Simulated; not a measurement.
A structure relaxed at PBE0-D4/def2-TZVP, charge 0, multiplicity 1:

| atom | x (Å) | y (Å) | z (Å) |
| --- | --- | --- | --- |
| B1 | -1.5689 | 1.0150 | 0.4596 |
| C2 | -0.5694 | -0.1739 | 0.3214 |
| C3 | 0.7429 | 0.1044 | -0.3851 |
| N4 | 1.6812 | -0.9533 | -0.5305 |
| F5 | 1.3789 | 1.1088 | 0.2798 |
| F6 | 0.4626 | 0.5597 | -1.6380 |
| H7 | -1.3285 | 2.1026 | 0.0332 |
| H8 | -2.6110 | 0.8185 | 1.0146 |
| H9 | -0.3587 | -0.5685 | 1.3247 |
| H10 | -1.0822 | -1.0002 | -0.1895 |
| H11 | 1.9713 | -1.2995 | 0.3744 |
| H12 | 1.2818 | -1.7136 | -1.0646 |

**Question.** Give its formula and SMILES.

**Answer.** C2H6BF2N, `BCC(N)(F)F`.

**Question.** Point group (tolerance 0.08 Å, 0.16 Å for H)?

**Answer.** Cs.

**Question.** Summarise the bond lengths by kind.

**Answer.** 1 × B–C 1.559 Å; 2 × B–H 1.193 to 1.197 Å; 1 × C–C 1.516 Å; 2 × C–H 1.099 Å; 1 × C–N 1.421 Å; 2 × C–F 1.362 Å; 2 × H–N 1.011 Å.

Results of the Gaussian-basis code of the program.

Wall time of a run on this molecule (12 atoms): PBE0-D4/def2-TZVP relaxation, 39 s. It ran on 4 threads of AMD EPYC 9R14. The host was shared with other jobs. The program was a development build.
